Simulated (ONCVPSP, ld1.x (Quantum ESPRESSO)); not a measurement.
**Pseudopotentials across the periodic table**

Generated with ld1.x 7.5 (TM, RRKJ, ultrasoft, PAW), atompaw 4.2 or ONCVPSP 4.0.1. The cutoff is in Ry: for ld1.x and atompaw files where the sum of valence levels is converged to 10 mRy in a Bessel basis, for ONCV files where the hardest occupied wave has 1 mHa per electron of residual kinetic energy. The error is the largest all-electron minus pseudo excitation energy over each file’s own test configurations (ionisations up to +4, promotions, holes and added fractions of an electron), all of which were solved. The labels leave out finer settings (local radius, basis sizes, second energies), which also bear on the numbers. Spin-polarised tests are not counted. The rows are a selection from randomly drawn settings: files with unsolved tests, undetermined cutoffs or missed reference levels are left out.

A true bound ghost makes a file unfit for plane-wave use even where its test errors are small: the radial tests pick states by their node count and pass the ghost by.

| element | potential | cutoff (Ry) | largest error (meV) | bound ghosts |
| --- | --- | --- | --- | --- |
| Ar | ONCV, LDA (Perdew-Wang 92), non-relativistic, rc 1.00/1.00 (sp), local s, core correction yes, reference 3s2 3p5, qcut 6.4/8.7, projectors 0/1 | 106 | +189 | none |
| Zr | TM, PBE, scalar-relativistic, rc 1.50/1.75/2.35 (spd), local p, core correction yes, reference 4s2 4p6 4d2 5s0 5p0 | 60 | +326 | none |
| Ce | ONCV, PBE, scalar-relativistic, rc 2.90/2.55/3.10/1.20 (spdf), local smoothed, core correction yes, reference 4f1 5s2 5p6 5d1 6s1.75 6p0.25, qcut 4.6/5.5/4.6/12.1, projectors 2/2/3/1 | 142 | -30 | s, p |
| Er | TM, LDA (PZ), scalar-relativistic, rc 2.65/3.95/3.30 (spd), local s, core correction yes, reference 5d1 6s1.5 6p0 | 15 | -50 | none |
| Lu | ONCV, PBEsol, scalar-relativistic, rc 1.85/2.05/2.70/1.05 (spdf), local f, core correction yes, reference 4f14 5s2 5p6 5d1 6s1.5, qcut 8.5/6.1/6.3/17, projectors 2/2/2/0 | 256 | -119 | s, p |
| Pb | ONCV, PBE, fully relativistic, rc 2.10/2.90/1.40 (spd), local smoothed, core correction no, reference 5d10 6s2 6p2, qcut 2.6/3.1/6.2, projectors 2/2/2 | 116 | -31 | s, p3/2 |
| Np | ONCV, PBE, fully relativistic, rc 2.20/2.25/3.55/1.45 (spdf), local smoothed, core correction yes, reference 5f4 6s2 6p6 6d1 7s1.5, qcut 5.3/6.9/5.3/12.5, projectors 2/2/2/3 | 109 | -21 | s, p3/2, p1/2 |
| Am | ONCV, BLYP, non-relativistic, rc 2.70/2.10/2.75 (spd), local smoothed, core correction yes, reference 6s2 6p6 6d1 7s1, qcut 3.7/4.7/3.8, projectors 2/2/2 | 22 | -84 | none |

Question: Fill in the row for V: ONCV, LDA (Perdew-Wang 92), scalar-relativistic, rc 2.25/3.35/1.90 (spd), local smoothed, core correction yes, reference 3d3 4s1 4p1, qcut 2.5/2/8.4, projectors 3/1/2.

Answer: cutoff 53 Ry, largest error -111 meV, bound ghosts: none.

Question: Fill in the row for Sr: ONCV, LDA (Perdew-Wang 92), scalar-relativistic, rc 2.05/1.50/1.90/1.95 (spdf), local smoothed, core correction yes, reference 4s2 4p6 5s2, qcut 5.6/5/5.4/5.7, projectors 2/2/2/2.

Answer: cutoff 64 Ry, largest error -115 meV, bound ghosts: none.

Time and hardware: 10 timed runs behind this took 2.2 to 9.3 s of wall time each (median 5.4 s), on one thread (processor not recorded).
